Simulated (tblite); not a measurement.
Question: Write a Z-matrix for InChI=1S/C3H6ClO2Si/c1-3-6-7(4)5-2/h1,3,7H,2H3/t7-/m1/s1 as optimised with GFN2-xTB. (Doublet state.)

Answer: 
Z-matrix in Å and degrees, rows numbered from 1:
```
C 
C   1  1.2938
O   2  1.3553  1  127.75
Si  3  1.6308  2  130.16  1    -4.65
Cl  4  2.0149  3  108.48  2   -59.90
O   4  1.6059  3  107.62  2   177.95
C   6  1.4035  4  132.68  3    64.41
H   1  1.0616  2  137.77  3   179.83
H   2  1.1000  1  122.82  3   179.65
H   4  1.4443  3  114.05  2    66.51
H   7  1.0900  6  107.47  4   173.19
H   7  1.0913  6  110.49  4   -67.36
H   7  1.0919  6  110.75  4    53.67
```

Of the pairs four or more bonds apart, C1···Cl5 is among the closest relative to their van der Waals radii: 3.62 Å, 105 % of the sum of Bondi's values. C2 (carbon bonded to C, O and H) is planar (angles 127.7°, 122.8° and 109.4°, sum 360.0°, 0.00 Å off the plane of its three neighbours). C1 (carbon bonded to C and H) is bent (angle 137.8°). The 2 O–Si bonds span 1.606 Å (Si4–O6, drawn single) to 1.631 Å (O3–Si4, drawn single), a spread of 0.025 Å.

The geometry is computed with GFN2-xTB (gas phase). This method treats the open shell by occupation alone, without spin polarisation.

Point group: C1 (no symmetry element, even within 0.4 Å). Its GFN2-xTB frequencies are all real (lowest 36 cm⁻¹). Torsions: C1–C2–O3–Si4 -5°, C2–O3–Si4–Cl5 -60°, O3–Si4–O6–C7 64°. 3 starts were optimised and ended at 0.00, 0.05 and 0.06 kcal/mol (GFN2-xTB); the lowest of these is shown.

On an Arm Neoverse V2 with one thread, no GPU, on a shared host, this took 0.7 s. This is the geometry optimisation.

One conformer stands for the species.
